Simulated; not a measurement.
Input (RPA@PBE/cc-pVTZ):

Input:
```yaml
crystal:
  periodic: [false, false, false]
  atoms:
    - {symbol: O, position_ang: [1.15230197, -0.04300574, 0.03429933]}
    - {symbol: C, position_ang: [-0.04514173, 0.30991463, 0.00244234]}
    - {symbol: O, position_ang: [-1.09223509, -0.36937562, -0.03754919]}
    - {symbol: H, position_ang: [-0.20968472, 1.43956304, 0.01134476]}
basis:
  gaussian:
    orbitals: cc-pVTZ
hamiltonian:
  xc: pbe
total_charge: -1
magnetization: {spin_polarized: false}
correlation: {method: rpa, electrons: outside_noble_gas}
```

End of the output:

```
WARN dft: RAYON_NUM_THREADS=1 ignored (pool sized by the plan → 1); use --threads N
Functional definition: PBE
integrals: 0.05 GiB planned
626 factors; integrals over basis functions are off by at most 1.6e-3 eV
mean field: 0.29 GiB planned
mean field evaluation 1: about -5144.3420 eV, gradient 1.7e1 eV
mean field evaluation 2: about -5144.3371 eV, gradient 1.7e1 eV
mean field evaluation 4: about -5144.8171 eV, gradient 4.3e0 eV
mean field evaluation 8: about -5144.8560 eV, gradient 4.4e-2 eV
mean field evaluation 16: about -5144.8560 eV, gradient 1.3e-6 eV
mean field -5144.85602635 eV, -189.0699716595 hartree, gradient 1.3e-6 eV, S^2 0.000000; 0 other end points of the search recorded, 0 dependent functions left out
3 core orbitals not correlated
reference -5121.81971420 eV, -188.2234028029 hartree; 9, 9 occupied and 92, 92 virtual orbitals, 626 factors
Total energy: -5148.03024099 eV, -189.1866218960 hartree
```
